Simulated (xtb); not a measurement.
C6H14B, charge +1, singlet, at the geometry of the source list (a state made from the parent by changing its charge); xtb with GFN2-xTB.

The xtb input:
```
$ xtb mol.xyz --gfn 2 --chrg 1 --uhf 0 --json

# file mol.xyz
21

C     -1.15650000     1.72740000     0.33810000
C     -1.16410000     1.34330000    -0.96890000
B      0.07770000     0.20820000    -0.11650000
C     -0.43050000    -1.16540000     0.36340000
C     -1.90980000    -1.55100000     0.26410000
C      1.54000000     0.64170000    -0.36040000
C      2.63050000    -0.28080000     0.20100000
H     -0.56190000     2.56210000     0.68120000
H     -1.83810000     1.30390000     1.06240000
H     -0.62500000     1.91100000    -1.71430000
H     -1.90660000     0.65070000    -1.34340000
H      0.16300000    -1.96140000    -0.10250000
H     -0.13240000    -1.24440000     1.42240000
H     -2.21090000    -1.64960000    -0.77680000
H     -2.07500000    -2.51360000     0.74140000
H     -2.56120000    -0.82790000     0.74810000
H      1.70730000     0.70570000    -1.44610000
H      1.73500000     1.66410000    -0.01920000
H      3.61380000     0.11140000    -0.03870000
H      2.54880000    -0.35590000     1.27990000
H      2.55560000    -1.27930000    -0.21540000
```

The log (banner, timings and long lists left out):

```
   ID    Z sym.   atoms
    1    6 C      1, 2, 4-7
    2    5 B      3
    3    1 H      8-21

           -------------------------------------------------
          |                Calculation Setup                |
           -------------------------------------------------

molecular fragmentation (1/2 indicates fragments):
111112211111111122222
# atoms in fragment 1/2:    14     7
 fragment masses (1/2) :       67.93       29.06
CMA distance (Bohr)    :   5.923
constraining FC (au)   :  0.0500

           -------------------------------------------------
          |                 G F N 2 - x T B                 |
           -------------------------------------------------

          ...................................................
          :                      SETUP                      :
          :.................................................:
          :  # basis functions                  42          :
          :  # atomic orbitals                  42          :
          :  # shells                           28          :
          :  # electrons                        40          :
          :  max. iterations                   250          :
          :  Hamiltonian                  GFN2-xTB          :
          :  restarted?                      false          :
          :  GBSA solvation                  false          :
          :  PC potential                    false          :
          :  electronic temp.          300.0000000     K    :
          :  accuracy                    1.0000000          :
          :  -> integral cutoff          0.2500000E+02      :
          :  -> integral neglect         0.1000000E-07      :
          :  -> SCF convergence          0.1000000E-05 Eh   :
          :  -> wf. convergence          0.1000000E-03 e    :
          :  Broyden damping             0.4000000          :
          :  net charge                          1          :
          :  unpaired electrons                  0          :
          ...................................................

 iter      E             dE          RMSdq      gap      omega  full diag
   1    -20.7267817 -0.207268E+02  0.505E+00    3.60       0.0  T
   2    -20.8459141 -0.119132E+00  0.425E+00    1.43       1.0  T
   3    -21.0027520 -0.156838E+00  0.240E+00    2.35       1.0  T
   4    -21.0396149 -0.368629E-01  0.672E-01    1.78       1.0  T
   5    -21.0491312 -0.951631E-02  0.455E-01    1.98       1.0  T
[...]
         :: total energy             -20.713501806041 Eh    ::
[...]
     1   6 C    3.918 --     2 C    1.605     8 H    0.963     9 H    0.955
                             3 B    0.319
     2   6 C    3.942 --     1 C    1.605    10 H    0.958    11 H    0.944
                             3 B    0.378
     3   5 B    3.299 --     4 C    1.154     6 C    1.138     2 C    0.378
                             1 C    0.319
     4   6 C    3.989 --     3 B    1.154     5 C    1.008    12 H    0.911
                            13 H    0.864
     5   6 C    3.988 --     4 C    1.008    15 H    0.983    16 H    0.982
                            14 H    0.978
     6   6 C    3.991 --     3 B    1.138     7 C    0.999    18 H    0.923
                            17 H    0.877
     7   6 C    3.985 --     6 C    0.999    19 H    0.983    21 H    0.981
                            20 H    0.980
     8   1 H    0.985 --     1 C    0.963
     9   1 H    0.984 --     1 C    0.955
    10   1 H    0.986 --     2 C    0.958
    11   1 H    0.983 --     2 C    0.944
    12   1 H    0.988 --     4 C    0.911
    13   1 H    0.984 --     4 C    0.864
    14   1 H    0.996 --     5 C    0.978
    15   1 H    0.994 --     5 C    0.983
    16   1 H    0.997 --     5 C    0.982
    17   1 H    0.986 --     6 C    0.877
    18   1 H    0.991 --     6 C    0.923
    19   1 H    0.994 --     7 C    0.983
    20   1 H    0.996 --     7 C    0.980
    21   1 H    0.996 --     7 C    0.981
 ---------------------------------------------------------------------------

Topologies differ in total number of bonds
Writing topology from bond orders to xtbtopo.mol

molecular dipole:
                 x           y           z       tot (Debye)
 q only:       -0.445       0.915      -0.221
   full:       -0.582       1.140      -0.250       3.314
molecular quadrupole (traceless):
                xx          xy          yy          xz          yz          zz
 q only:        2.214      -1.410       1.779      -0.240      -1.925      -3.994
  q+dip:        0.632       0.408       2.554      -1.334      -1.975      -3.187
   full:        0.955      -1.209       2.244      -0.592      -1.861      -3.199

           -------------------------------------------------
          | TOTAL ENERGY              -20.713501806041 Eh   |
          | GRADIENT NORM               0.002432246428 Eh/α |
          | HOMO-LUMO GAP               1.923684122801 eV   |
           -------------------------------------------------

normal termination of xtb
```
